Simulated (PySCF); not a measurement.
One ligand Y is varied and pulled off as a radical: Ti(F)3–Y. Gas-phase values, no solvent. One relaxed conformer stands for each flexible species; it need not be the lowest. Multiplicities are imposed; where one is given, others were not computed. Strings in code marks are SMILES.

The HOMO from two functionals at the same geometries (PBE-D3(BJ)/def2-SVP), both in PySCF: PBE-D3(BJ)/def2-TZVP and B3LYP-D3(BJ)/def2-TZVP. B3LYP has the VWN-RPA correlation part, as in Gaussian. 

```csv
species,B3LYP-D3(BJ)/def2-TZVP (eV)
Y = Cl ([Ti(F)3(Cl)]),-9.94
Y = Br,-9.17
Y = OH ([Ti(F)3(OH)]),-10.29
Y = CH3 ([Ti(F)3(CH3)]),-8.66
```

Problem. What does PBE-D3(BJ)/def2-TZVP give for each?

Solution. 
- Y = Cl ([Ti(F)3(Cl)]): -8.72
- Y = Br: -8.09
- Y = OH ([Ti(F)3(OH)]): -8.76
- Y = CH3 ([Ti(F)3(CH3)]): -7.37
Over these rows, drawn at random from the members with no instability flagged (it was tested for open shells, ions and some series alone), PBE minus B3LYP-D3(BJ): mean +1.28 eV, from +1.08 eV to +1.54 eV.
